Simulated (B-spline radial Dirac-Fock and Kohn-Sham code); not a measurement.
Fr 3d5/2: cross section and angular parameters

System: neutral francium, configuration [Rn] 7s1; threshold 3000.0 eV (tabulated edge). Calculated with a radial finite-basis atomic code, using Dirac-Hartree-Slater photoionisation with a Latter tail; cross sections with all multipoles, angular parameters from the dipole term and its interference with E2.

```
hν (eV)  σ (kb)      β       γ      δ
   4000     168  0.992  -0.264  0.006
   4390     130  1.089  -0.178  0.028
   6240    46.0  1.234   0.342  0.088
   7130    30.4  1.239   0.568  0.107
 8047.8    20.8  1.230   0.775  0.125
 9251.7    13.3  1.209   1.013  0.148
   9860    10.8  1.195   1.122  0.159
  10100       ?      ?       ?      ?
  11400    6.67  1.159   1.369  0.186
  11500    6.48  1.157   1.383  0.188
  13700    3.57  1.101   1.672  0.227
```

Q: Give the values at 10100 eV.

A: σ = 9.97 kb, β = 1.190, γ = 1.163, δ = 0.163.
